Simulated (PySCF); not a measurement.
CHF2, charge +1, singlet, geometry from GFN2-xTB (a state made from the parent by changing its charge); DF-M062X/pcseg-0 in PySCF.

PySCF was given this input:
```python
from pyscf import gto, scf, dft

mol = gto.Mole()
mol.atom = '''
    F    -1.06087952   -0.20191152    0.01085310
    C     0.00896710    0.41830379    0.00407510
    F     1.05125768   -0.24693495   -0.01522574
    H     0.03279394    1.52979547    0.01490321
'''
mol.basis = 'pcseg-0'
mol.charge = 1
mol.verbose = 4
mol.build()

mf = dft.RKS(mol)
mf.xc = 'm062x'
mf = mf.density_fit(auxbasis='def2-universal-jkfit')
mf.kernel()
```

What the program printed (banner, timings and long lists left out):

```
PySCF version 2.14.0

[INPUT] verbose = 4
[INPUT] num. atoms = 4
[INPUT] num. electrons = 24
[INPUT] charge = 1
[INPUT] spin (= nelec alpha-beta = 2S) = 0
[INPUT] symmetry False subgroup None
[INPUT] Mole.unit = angstrom
[INPUT] Symbol           X                Y                Z      unit          X                Y                Z       unit  Magmom
[INPUT]  1 F     -1.060879520000  -0.201911520000   0.010853100000 AA   -2.004771743960  -0.381557474195   0.020509386603 Bohr   0.0
[INPUT]  2 C      0.008967100000   0.418303790000   0.004075100000 AA    0.016945363132   0.790479599968   0.007700822930 Bohr   0.0
[INPUT]  3 F      1.051257680000  -0.246934950000  -0.015225740000 AA    1.986589101546  -0.466639426083  -0.028772478644 Bohr   0.0
[INPUT]  4 H      0.032793940000   1.529795470000   0.014903210000 AA    0.061971565145   2.890894464900   0.028162985277 Bohr   0.0

nuclear repulsion = 74.0088382223566
number of shells = 7
number of NR pGTOs = 48
number of NR cGTOs = 29
basis = pcseg-0
ecp = {}

******** <class 'pyscf.df.df_jk.DFRKS'> ********
method = DFRKS
initial guess = minao
damping factor = 0
level_shift factor = 0
DIIS = <class 'pyscf.scf.diis.CDIIS'>
diis_start_cycle = 1
diis_space = 8
diis_damp = 0
SCF conv_tol = 1e-09
SCF conv_tol_grad = None
SCF max_cycles = 50
direct_scf = False
XC library pyscf.dft.libxc version 7.1.2
    S. Lehtola, C. Steigemann, M. J. T. Oliveira, and M. A. L. Marques,  SoftwareX 7, 1–5 (2018)
XC functionals = m062x
    Y. Zhao and D. G. Truhlar,  Theor. Chem. Acc. 120, 215 (2008)
    Y. Zhao and D. G. Truhlar,  Theor. Chem. Acc. 120, 215 (2008)
radial grids:
    Treutler-Ahlrichs [JCP 102, 346 (1995); DOI:10.1063/1.469408] (M4) radial grids

becke partition: Becke, JCP 88, 2547 (1988); DOI:10.1063/1.454033
pruning grids: <function nwchem_prune>
grids dens level: 3
symmetrized grids: False
atomic radii adjust function: <function treutler_atomic_radii_adjust>
small_rho_cutoff = 0
Set gradient conv threshold to 3.16228e-05
Initial guess from minao.
tot grids = 52456
******** <class 'pyscf.df.df.DF'> ********
auxbasis = def2-universal-jkfit
init E= -238.123374982639
  HOMO = -0.462058817315315  LUMO = -0.040948042757992  gap/eV = 11.45901
cycle= 1 E= -237.050800017403  delta_E= 1.07  |g|= 0.689  |ddm|= 1.85
  HOMO = -0.902527058885441  LUMO = -0.516334654110987  gap/eV = 10.50883
cycle= 2 E= -237.076993171764  delta_E= -0.0262  |g|= 0.76  |ddm|= 1.08
  HOMO = -0.898304766776773  LUMO = -0.419696069334716  gap/eV = 13.02361
cycle= 3 E= -237.181226193535  delta_E= -0.104  |g|= 0.116  |ddm|= 0.504
  HOMO = -0.873954702407031  LUMO = -0.391513873747544  gap/eV = 13.12788
cycle= 4 E= -237.18298176395  delta_E= -0.00176  |g|= 0.00975  |ddm|= 0.0639
  HOMO = -0.873814556544755  LUMO = -0.39008393927476  gap/eV = 13.16298
cycle= 5 E= -237.183005286635  delta_E= -2.35e-05  |g|= 0.00098  |ddm|= 0.0161
  HOMO = -0.873889539285263  LUMO = -0.389995062569538  gap/eV = 13.16744
cycle= 6 E= -237.183005778858  delta_E= -4.92e-07  |g|= 0.000118  |ddm|= 0.00235
  HOMO = -0.873904183653804  LUMO = -0.389989863603638  gap/eV = 13.16798
cycle= 7 E= -237.183005784371  delta_E= -5.51e-09  |g|= 3.45e-05  |ddm|= 0.000274
  HOMO = -0.873904834082267  LUMO = -0.389990174037346  gap/eV = 13.16799
cycle= 8 E= -237.18300578452  delta_E= -1.49e-10  |g|= 1.46e-05  |ddm|= 2.85e-05
  HOMO = -0.873905221461418  LUMO = -0.389990484066256  gap/eV = 13.16799
Extra cycle  E= -237.183005784502  delta_E= 1.79e-11  |g|= 1.87e-05  |ddm|= 1.92e-05
converged SCF energy = -237.183005784502
```
